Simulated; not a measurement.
Results of a calculation; reference values are marked as such.
O IV, 5 electrons, occupied as [He] 2s1 2p2 (not the ground configuration).

Code: a radial shooting solver on a logarithmic mesh with Libxc functionals. Model: non-relativistic Kohn-Sham, TPSS, spin-polarised, spherical densities, point nucleus; open shells are filled with parallel spins first; meta-GGA in the generalised Kohn-Sham scheme.

Energy parts (eV):
| part | energy |
|---|---|
| total | -1930.348 |
| kinetic | 1928.098 |
| electron-nucleus | -4266.943 |
| Hartree | 599.179 |
| exchange-correlation | -190.682 |

Orbitals (lengths in bohr, moments of r in powers of bohr; r(90%) holds 90 % of the orbital's charge):
orbital  occ.  eigenvalue (eV)  r(90%)     <r^4>
1s up       1        -588.8698   0.356  0.007495
1s down     1        -585.3574   0.355  0.007298
2s up       1         -82.3830    1.50     2.112
2p up       2         -67.3112    1.49     2.088

The highest occupied level is 2p up at -67.311 eV. Virial ratio -V/T = 2.00117. The spin density at the nucleus is 10.79 e/bohr^3 (1s -0.36, 2s 11.16), a Fermi contact field of 566 T. The electron density at the nucleus is 308.4 e/bohr^3.

Time and hardware: the calculation behind this took 0.15 s (wall time) on one thread (processor not recorded).
